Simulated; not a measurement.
Q: All-electron atom: Fl in [Rn] 5f13 6d10 7s2 7p3 (a chosen configuration; the ground configuration is not known). Calculated with a radial shooting solver on a logarithmic mesh with Libxc functionals: scalar-relativistic Kohn-Sham, PBE, spin-unpolarised, spherical densities, finite nucleus; Fermi nuclear charge, rms radius 6.1 fm (estimated from 0.836 A^(1/3) + 0.57 fm). Some entries of the table are withheld. Estimate them.

| orbital | occ. | eigenvalue (hartree) | r(max) (bohr) |
|---|---|---|---|
| 1s | 2 | -7417.549 | 0.005008 |
| 2s | 2 | -1524.243 | 0.03307 |
| 2p | 6 | -1129.936 | 0.03107 |
| 3s | 2 | -410.8117 | 0.09616 |
| 3p | 6 | -305.9066 | 0.1054 |
| 3d | 10 | (1) | 0.08758 |
| 4s | 2 | -118.8450 | 0.2134 |
| 4p | 6 | -84.92963 | 0.2406 |
| 4d | 10 | -61.62330 | 0.2436 |
| 4f | 14 | -40.32565 | 0.2049 |
| 5s | 2 | -31.78971 | 0.4242 |
| 5p | 6 | -20.43404 | 0.4885 |
| 5d | 10 | -11.86360 | 0.5361 |
| 6s | 2 | -6.30274 | 0.8306 |
| 5f | 13 | -4.04610 | 0.5854 |
| 6p | 6 | -3.10975 | 1.006 |
| 6d | 10 | -0.80099 | 1.264 |
| 7s | 2 | (2) | 1.833 |
| 7p | 3 | -0.15512 | 2.668 |

A: 
(1) 3d eigenvalue (hartree): -244.5965
(2) 7s eigenvalue (hartree): -0.66129

Time and hardware: the run behind this took 0.26 s of wall time on one thread (processor not recorded).
